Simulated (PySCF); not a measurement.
Dipole response of Pu³⁺ (plutonium, charge +3)

[Rn] 5f5, one real determinant. All numbers are calculated (PySCF 2.14, scalar relativity by spin-free X2C-1e, in ANO-RCC-VTZP (9s8p6d4f2g1h, 120 functions)). Coupled (time-dependent) response in atomic units; α is the mean over directions. The basis has no added diffuse functions, which lowers α and C₆.

```json
{"method": "UHF", "mean α (bohr³)": "9.339", "α xx, yy, zz": "8.914, 9.551, 9.551", "C₆ (like pair)": "65.76", "S(−4)": "40.01"}
```

S(−4) is the Cauchy moment in α(ω) = α(0) + S(−4) ω² + …

Spin-orbit coupling is absent.

α(iu) at UHF:

```csv
u (hartree),α(iu) (bohr³)
0,9.339
0.0500,9.242
0.100,8.990
0.200,8.314
0.300,7.681
0.500,6.664
0.750,5.615
1.00,4.725
1.50,3.393
2.00,2.524
3.00,1.549
5.00,0.7618
```

A single London oscillator, α(iu) = α/(1 + u²/ω²), gives C₆ = (3/4) ω α². Matching the computed C₆ needs ω = 4 × 65.76 / (3 × 9.339²) = 1.01 hartree.

For an ion, C₆ is the dispersion term alone; charge-induced terms of lower order in 1/R come first.

The components differ because the open shell of this determinant is not spherical; for a pure term their mean is the scalar polarisability.

⟨L²⟩ = 24.05 against 30 for a pure H term, so this real determinant mixes terms. Spin-orbit coupling, absent here, splits the open shell strongly.
